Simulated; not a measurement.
Values are calculated unless marked as measured or tabulated.
Question: Pu65+, configuration [Ar] 3d10 4s1 (the NIST ground configuration). Code: a radial shooting solver on a logarithmic mesh with Libxc functionals. Model: non-relativistic Kohn-Sham, TPSS, spin-polarised, spherical densities, point nucleus; open shells are filled with parallel spins first (spin-orbit coupling, left out, can overturn this in heavy ions); meta-GGA in the generalised Kohn-Sham scheme; relativity is left out, which matters for an element this heavy. Some entries of the table are withheld. Estimate them.

| orbital | occ. | eigenvalue (hartree) | <1/r> (bohr^-1) | <r^2> (bohr^2) |
|---|---|---|---|---|
| 1s up | 1 | -4013.164 | 93.47 | 0.0003453 |
| 1s down | 1 | -4013.111 | 93.46 | 0.0003453 |
| 2s up | 1 | -820.1442 | 22.24 | 0.005265 |
| 2s down | 1 | -820.1083 | 22.24 | 0.005265 |
| 2p up | 3 | -799.3686 | 22.28 | 0.003862 |
| 2p down | 3 | -799.3305 | 22.28 | 0.003862 |
| 3s up | 1 | -309.1626 | 9.013 | 0.03012 |
| 3s down | 1 | -309.0829 | 9.015 | 0.03010 |
| 3p up | 3 | -299.4440 | 8.967 | 0.02733 |
| 3p down | 3 | -299.3693 | 8.969 | 0.02731 |
| 3d up | 5 | -281.8833 | 8.886 | (1) |
| 3d down | 5 | -281.8265 | 8.888 | (2) |
| 4s up | 1 | -160.4375 | 4.728 | 0.1067 |
| 4s down | 0 | -160.0406 | 4.730 | 0.1066 |

Answer: 
(1) 3d up <r^2> (bohr^2): 0.02045
(2) 3d down <r^2> (bohr^2): 0.02044

Timing: the calculation behind this took 0.09 s of wall time on one thread (processor not recorded).
